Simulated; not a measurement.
Input:

Input:
```yaml
crystal:
  periodic: [false, false, false]
  atoms:
    - {symbol: B, position_ang: [0.00046236, 0.01056595, 0.81325036]}
    - {symbol: B, position_ang: [-0.00046236, -0.01056595, -0.81325036]}
    - {symbol: H, position_ang: [1.01413362, 0.01099510, 1.44912932]}
    - {symbol: H, position_ang: [-1.01248534, 0.02667211, 1.45007783]}
    - {symbol: H, position_ang: [0.00700754, 0.99439047, -1.46277208]}
    - {symbol: H, position_ang: [-0.00865582, -1.03205767, -1.43643507]}
basis:
  gaussian:
    orbitals: def2-TZVPD
hamiltonian:
  xc: {name: CAM-B3LYP}
total_charge: 1
magnetization: {spin_polarized: true, initial_magnetization: 1}
```

Q: What final total energy does it print?

A: -51.58835 Eh (CAM-B3LYP/def2-TZVPD). The basis has 110 functions.

This state (charge 1, doublet) is run at the relaxed geometry of the species with charge 0 and multiplicity 1.
